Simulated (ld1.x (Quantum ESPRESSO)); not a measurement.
# Pu: variants of one TM semilocal potential

Base potential:

Pu, norm-conserving Troullier–Martins (semilocal form), made with ld1.x (Quantum ESPRESSO) 7.5 (LDA (PZ), scalar-relativistic). Core [Rn], reference 5f6 6d0 7s1.5 7p0.5. Waves: 7s (bound): rc 3.70 bohr; 7p (bound): rc 3.65 bohr; 6d (bound, empty): rc 3.15 bohr; 5f (bound): rc 1.30 bohr. Local part: the f channel. Core correction: none.

All-electron outer shells of the reference configuration (LDA (PZ), scalar-relativistic, ld1.x):

| shell | level (eV) | outermost node (bohr) | outermost maximum (bohr) |
| --- | --- | --- | --- |
| 6s | -50.06 | 0.75 | 1.29 |
| 6p | -23.34 | 0.85 | 1.56 |
| 7s | -4.56 | 1.69 | 3.38 |
| 5f | -2.91 | 0.42 | 0.99 |
| 6d | -2.09 | 1.03 | 2.45 |
| 7p | -1.43 | 2.18 | 5.05 |

Cutoffs, loose and tight: the cutoffs (Ry, on a coarse ladder) from which the occupation-weighted sum of valence levels, in a spherical-Bessel basis at the reference potential, stays within 10 and 1 mRy of its value at 400 Ry. They do not see the model core or the augmentation charge, which bear on the density cutoff. Test errors are all-electron minus pseudo excitation energies from the reference, over the configurations 5f6 6d0 7s2 7p0; 5f6 6d0 7s1 7p0; 5f6 6d0 7s0 7p0; 5f6 6d1 7s1 7p0; 5f5 6d0 7s0 7p0; 5f6 6d0 7s1.5 7p0; 5f4 6d0 7s0 7p0 (two spin-polarised tests are not counted in the largest error). A dash means not determined; rows that change the core or the reference have their own tests.

A semilocal file is local in each channel, so a ghost entry of none says nothing of the separable form that plane-wave codes build from it.

| change | outcome | cutoff, loose | cutoff, tight | bound ghosts | largest test error (meV) |
| --- | --- | --- | --- | --- | --- |
| base | generated | 140 Ry | 160 Ry | none | -1897 |
| all radii scaled by about 0.77 (s 2.84, p 2.80, d 2.42, f 1.00 bohr) | generated | 180 Ry | 230 Ry | none | no test is counted, since the test run did not reproduce the reference configuration |
| all radii scaled by about 0.90 (s 3.32, p 3.28, d 2.84, f 1.16 bohr) | generated | 140 Ry | 160 Ry | none | -1922 |
| all radii scaled by about 1.10 (s 4.08, p 4.02, d 3.48, f 1.44 bohr) | generated | 120 Ry | 140 Ry | none | -2014 |
| all radii scaled by about 1.34 (s 4.96, p 4.90, d 4.22, f 1.74 bohr) | generated | 100 Ry | 110 Ry | none | -2594 |

(1) What comes out with this change to the base: all radii scaled by about 1.21 (s 4.48, p 4.42, d 3.82, f 1.58 bohr)?

Results:

(1) outcome: generated; cutoff, loose: 110 Ry; cutoff, tight: 120 Ry; bound ghosts: none; largest test error (meV): -2245.

Reading the sweep of the scale of all radii (base = 1) (base included, trends over the rows without a ghost): The loose cutoff falls from 180 Ry at 0.77 to 100 Ry at 1.34. A larger radius leaves more room for a smooth pseudo-wave, so fewer plane waves are needed; a smaller one forces it to follow the all-electron wave where it bends sharply. The median size of the test errors (rows with all tests solved) is not monotonic: lowest 8.3 meV at 1, highest 24.3 meV at 1.34.

Time and hardware: 6 timed runs behind this took 3.9 to 5.2 s of wall time each (median 4.4 s), on one thread (processor not recorded).
